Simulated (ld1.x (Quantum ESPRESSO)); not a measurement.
## Logarithmic derivatives: titanium (Ti), PAW

Ti (Z = 22), PAW, made with ld1.x (Quantum ESPRESSO) 7.5 (PBE, scalar-relativistic). Core [Ar], reference 3d2 4s1 4p0 (charge +1). Waves: 4s (bound): rcut 2.15, rcutus 2.85 bohr; 4s channel at 3.05 Ry: rcut 2.15, rcutus 2.85 bohr; 4p (bound, empty): rcut 3.20, rcutus 3.75 bohr; 4p channel at 3.4 Ry: rcut 3.20, rcutus 3.75 bohr; 3d (bound): rcut 2.40, rcutus 2.55 bohr; 3d channel at 1.2 Ry: rcut 2.40, rcutus 2.55 bohr. Local part: all-electron potential smoothed inside 3.10 bohr (lloc = -1). Core correction: Bessel-smoothed model core inside 1.50 bohr. Augmentation charge: PSQ, inside the norm-conserving radii.

The phase is arctan(r·u′/u) with u = r·R(r), unwrapped; energies in Ry, scanned from -3 to 5 Ry. A pole is an energy at which the radial function vanishes at the test radius. The pseudo phase is shifted by a multiple of π to meet the all-electron one at the reference energy, and phase errors are pseudo minus all-electron; the curves can meet again beyond the range given. Levels narrower than the energy grid can be missing from the lists of poles.

Problem. For each channel, where are the poles, and over which energies does the pseudopotential scatter like the atom?

Solution.

```json
{"channel": "s", "radius (bohr)": "4.07", "reference energy (Ry)": "-0.76", "poles, all-electron": "-0.38, 2.68", "poles, pseudo": "-0.38, 2.68", "unbroken range about the reference energy with phases within 0.05 rad": "below 4.5", "phase error 1 Ry above the reference energy (rad)": "-0.001"}
{"channel": "p", "radius (bohr)": "4.07", "reference energy (Ry)": "-0.49", "poles, all-electron": "0.13, 3.26", "poles, pseudo": "0.11, 3.26", "unbroken range about the reference energy with phases within 0.05 rad": "below 0.8", "phase error 1 Ry above the reference energy (rad)": "-0.021"}
{"channel": "d", "radius (bohr)": "4.07", "reference energy (Ry)": "-0.84", "poles, all-electron": "-0.80, 1.08, 4.19", "poles, pseudo": "-0.80, 1.08, 4.65", "unbroken range about the reference energy with phases within 0.05 rad": "below 2.2", "phase error 1 Ry above the reference energy (rad)": "+0.027"}
```

Phases in the p channel:

```json
{"E (Ry)": "-3.00", "all-electron": "1.410", "pseudo": "1.408"}
{"E (Ry)": "-2.52", "all-electron": "1.389", "pseudo": "1.388"}
{"E (Ry)": "-2.04", "all-electron": "1.359", "pseudo": "1.357"}
{"E (Ry)": "-1.56", "all-electron": "1.304", "pseudo": "1.301"}
{"E (Ry)": "-1.08", "all-electron": "1.169", "pseudo": "1.164"}
{"E (Ry)": "-0.60", "all-electron": "0.155", "pseudo": "0.151"}
{"E (Ry)": "-0.12", "all-electron": "-1.440", "pseudo": "-1.446"}
{"E (Ry)": "0.36", "all-electron": "-1.646", "pseudo": "-1.662"}
{"E (Ry)": "0.84", "all-electron": "-1.802", "pseudo": "-1.850"}
{"E (Ry)": "1.32", "all-electron": "-2.304", "pseudo": "-2.698"}
{"E (Ry)": "1.80", "all-electron": "-4.224", "pseudo": "-4.340"}
{"E (Ry)": "2.28", "all-electron": "-4.555", "pseudo": "-4.573"}
{"E (Ry)": "2.76", "all-electron": "-4.654", "pseudo": "-4.658"}
{"E (Ry)": "3.24", "all-electron": "-4.710", "pseudo": "-4.710"}
{"E (Ry)": "3.72", "all-electron": "-4.756", "pseudo": "-4.757"}
{"E (Ry)": "4.20", "all-electron": "-4.809", "pseudo": "-4.825"}
{"E (Ry)": "4.68", "all-electron": "-4.899", "pseudo": "-5.115"}
```

Time and hardware: the calculation behind this needed 0.73 s on one thread (processor not recorded).
